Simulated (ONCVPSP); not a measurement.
# Pseudopotential generation for I (Z = 53): ONCV, LDA (Perdew-Wang 92), scalar-relativistic.

ONCVPSP 4.0.1 input, shortened (lines: element, Z, core and valence counts, functional; n l f; lmax; l rc ep ncon nbas qcut; lloc lpopt rc5 dvloc0; l nproj debl; icmod fcfact rcfact), LDA (Perdew-Wang 92), scalar-relativistic:

```
  I 53.00    9    2  -001012      upf
    1    0    2.00
    2    0    2.00
    2    1    6.00
    3    0    2.00
    3    1    6.00
    3    2   10.00
    4    0    2.00
    4    1    6.00
    4    2   10.00
    5    0    1.50
    5    1    5.50
    2
    0    1.35    0.00    4    8    5.10
    1    2.00    0.00    5    8    3.40
    2    1.95    0.07    4    9    5.00
    4    5    1.30    3.00
    0    2    2.20
    1    1    3.30
    2    2    0.60
    0    0.00    0.00
```

(1) Is a potential produced?

## Answers

(1) No. ONCVPSP 4.0.1 stopped with "optimize: ERROR ps0norm > uunorm, code will stop": the continuity conditions at rc already need more norm inside rc than the all-electron wave has, so norm conservation cannot be met. It happened in the s channel.

Timing: the ONCVPSP run behind this lasted 0.28 s of wall time on one thread (processor not recorded).
